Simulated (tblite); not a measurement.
C7H6NS (doublet state).
Numbering: `[CH2:1][C:2]#[C:3][c:4]1[n:5][c:6]([CH3:7])[cH:8][s:9]1` (hydrogens: H10, H11 on C1; H12, H13, H14 on C7; H15 on C8)

Structure optimised with GFN2-xTB, isolated species. This method treats the open shell by occupation alone, without spin polarisation.

**Question.** What internal coordinates does the optimisation give?

**Answer.** 
```csv
bond,length (Å)
C1–C2,1.327
C2≡C3,1.240
C3–C4,1.356
C4–N5,1.306
N5–C6,1.337
C6–C7,1.489
C6–C8,1.377
C8–S9,1.711
C4–S9,1.806
C1–H10,1.076
C1–H11,1.076
"C7–H12, C7–H13, C7–H14",1.088
C8–H15,1.071
```

Bonds in one row agree within 0.01 Å and their mean is given. A selection of angles:
```csv
angle,degrees
C1–C2–C3,178.8
C2–C3–C4,177.5
C3–C4–N5,127.4
C3–C4–S9,120.0
N5–C4–S9,112.6
C4–N5–C6,113.2
N5–C6–C7,120.1
N5–C6–C8,115.0
C7–C6–C8,124.9
C6–C8–S9,111.7
C4–S9–C8,87.5
```

The 9 heavy atoms lie in one plane (0.001 Å rms). C4 (carbon bonded to C, N and S) is planar (angles 127.4°, 120.0° and 112.6°, sum 360.0°, 0.00 Å off the plane of its three neighbours). The C–S distances run from 1.711 Å (C8–S9, aromatic) to 1.806 Å (C4–S9, aromatic), a spread of 0.095 Å. C6 (carbon bonded to 2 C and N) is planar (angles 124.9°, 120.1° and 115.0°, sum 360.0°, 0.00 Å off the plane of its three neighbours). The C–N distances run from 1.306 Å (C4–N5, aromatic) to 1.337 Å (N5–C6, aromatic), a spread of 0.031 Å. The 5-membered ring C4–N5–C6–C8–S9 has internal angles of 87.5° to 115.0°; it is planar, 0.00 Å rms from its mean plane, widest ring torsion 0°. C1 (carbon bonded to C and 2 H) is planar (angles 121.1°, 120.9° and 118.0°, sum 360.0°, 0.00 Å off the plane of its three neighbours).

Point group: Cs (tolerance 0.08 Å). Its GFN2-xTB frequencies are all real (lowest 33 cm⁻¹). 2 starts were optimised and ended at 0.00 and 0.07 kcal/mol (GFN2-xTB); the lowest of these is shown.

These are computed values.

Wall time of the runs with 15 atoms in the input: GFN2-xTB geometry optimisation, 0.45 s; GFN2-xTB harmonic vibrations run, 0.93 s. They ran on one thread of Intel Xeon Platinum 8259CL. The times give a sense of scale, and aren't a controlled comparison. The hosts were shared with other jobs, which can slow a run.
